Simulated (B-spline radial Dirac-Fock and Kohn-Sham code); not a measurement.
## Binding energies of Fm⁵⁷⁺ at several levels of theory

System: Fm⁵⁷⁺, 1s2 2s2 2p6 3s2 3p6 3d10 4s2 4p6 4d7.

The density-functional columns are spherical, spin-unpolarised Dirac-Kohn-Sham results without Breit or QED terms: −ε is minus the orbital energy of the initial state and ΔSCF the difference of two total energies. The reference in the last column comes from multi-electron Dirac-Fock with separately optimised hole states, Breit and Lamb-shift corrections added in first order. All numbers are from a radial finite-basis atomic code, in eV; a selection of levels is shown. The Kohn-Sham columns are given as differences from the reference. For the 1s level of heavy atoms much of the gap between ΔSCF and the reference is the Breit and QED part, -993.8 eV here; for other levels the error of the functional can be larger.

```
level  LDA −ε − DF  LDA ΔSCF − DF  Dirac-Fock
   1s        +74.3        +1001.4    145074.8
   2s       -216.8           -6.8     30732.0
2p1/2       -125.2         +142.9     29791.0
2p3/2       -190.6          +14.0     24013.2
   3s       -147.3          -63.3     10276.4
3p1/2       -116.8          -26.9      9856.3
3p3/2       -117.7          -39.7      8451.5
3d5/2        -92.4           -5.6      7550.9
   4s        -69.7          -25.9      4675.5
4p1/2        -50.4           -5.7      4479.0
4p3/2        -53.4          -13.0      4022.0
   4d        -36.9           +4.6      3681.9
```

Values without a named source are computed, but for edge energies of neutral atoms, which are taken from tables.
